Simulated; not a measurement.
Values are calculated unless marked as measured or tabulated.
Mc I, 115 electrons, occupied as [Rn] 5f14 6d8 7s2 7p3 7d2 (a chosen configuration; the ground configuration is not known). Code: a radial shooting solver on a logarithmic mesh with Libxc functionals. Model: scalar-relativistic Kohn-Sham, HCTH/407, spin-polarised, spherical densities, point nucleus; open shells are filled with parallel spins first (spin-orbit coupling, left out, can overturn this in heavy ions).

Normalised radial functions P(r) = r R(r), r in bohr:

r          6p down    6d up  6d down
0.0007229   0.0046   0.0000   0.0000
0.00102     0.0077   0.0000   0.0000
0.001427    0.0126   0.0001   0.0001
0.001997    0.0207   0.0002   0.0002
0.002794    0.0336   0.0005   0.0006
0.00391     0.0538   0.0013   0.0013
0.005515    0.0850   0.0030   0.0031
0.007718    0.1280   0.0070   0.0071
0.0108      0.1820   0.0156   0.0158
0.01511     0.2359   0.0336   0.0340
0.02132     0.2607   0.0692   0.0700
0.02983     0.2059   0.1279   0.1293
0.04174     0.0312   0.2058   0.2081
0.05841    -0.2211   0.2647   0.2676
0.08174    -0.3487   0.2196   0.2220
0.1153     -0.0953  -0.0090  -0.0091
0.1613      0.3756  -0.2979  -0.3013
0.2258      0.3729  -0.3002  -0.3034
0.3159     -0.3276   0.1465   0.1486
0.4457     -0.6355   0.5200   0.5255
0.6236      0.2229   0.1511   0.1506
0.8727      1.1111  -0.6273  -0.6363
1.221       1.0096  -0.9916  -0.9982
1.709       0.4291  -0.7477  -0.7438
2.41        0.0828  -0.3239  -0.3095
3.373       0.0074  -0.0813  -0.0861
4.72        0.0002  -0.0102  -0.0089
6.605       0.0000  -0.0005  -0.0001
9.316       0.0000  0.0000  0.0000
13.04       0.0000  0.0000  0.0000
18.24       0.0000  0.0000  0.0000

6p down: eigenvalue -100.13 eV, 4 radial nodes at r = 0.0436, 0.123, 0.275, 0.584 bohr, <r> = 1.06 bohr, 90 % of the charge inside 1.50 bohr. 6d up: eigenvalue -35.653 eV, 3 radial nodes at r = 0.114, 0.289, 0.667 bohr, <r> = 1.41 bohr, 90 % of the charge inside 2.05 bohr. 6d down: eigenvalue -33.483 eV, 3 radial nodes at r = 0.114, 0.289, 0.666 bohr, <r> = 1.40 bohr, 90 % of the charge inside 2.03 bohr.

The run behind this took 0.66 s of wall time on one thread (processor not recorded).
